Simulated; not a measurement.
Relaxations of different proposals for one formula. [OH3]+. Multiplicity 1 throughout.

Calculation: Hartree-Fock/def2-TZVP, restricted as run.

```csv
,start,first stationary point,final structure,point group,ΔE (kcal/mol)
A,"pyramidal, angles summing to 284°",minimum,"same bonds, pyramidal, angles summing to 343°",C3v,0.0
B,trigonal planar,first-order saddle (D3h; trigonal planar; against the end: another conformation or arrangement),"same bonds, pyramidal, angles summing to 343°",C3v,0.0
C,T-shaped,minimum,"same bonds, pyramidal, angles summing to 343°",C3v,0.0
```

A symmetric start tends to keep its symmetry and may stop on a saddle point; such points were followed down their imaginary modes. ΔE is the electronic energy of the final structure above the lowest one found. Bonds are judged by distance (1.2 times the sum of covalent radii, 1.32 for bridging hydrogen, 1.5 where pieces are held stiffly; atoms across a flat four-ring of two O, N, S or halogen bridges, and doubly bridged s-block atoms, are not joined). An optimiser finds the nearest stationary point, so a lower structure may exist.
C: The run left the plane of its flat start without a push: numerical noise or an electronic solution of lower symmetry broke it.
